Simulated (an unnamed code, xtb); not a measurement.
Molecule: HSiO, net charge 1, singlet state. SMILES: [OH+]=[Si]

Atoms: O1, Si2, H3. Bonds: O1-Si2, O1-H3.

Optimised bond lengths (Å) and angles (degrees) at several levels: GFN-FF with xtb; PBE/def2-TZVP with the unnamed code; MP2/def2-TZVP with the unnamed code. All three optimisations started from the same exactly linear (C∞v) geometry, so the Si2-O1-H3 angle is held by symmetry and does not show whether the linear structure is a minimum at each level.

```csv
coordinate,GFN-FF,PBE/def2-TZVP,MP2/def2-TZVP
O1-Si2,1.598,1.555,1.543
O1-H3,0.962,0.975,0.969
Si2-O1-H3,180.0,180.0,180.0
```
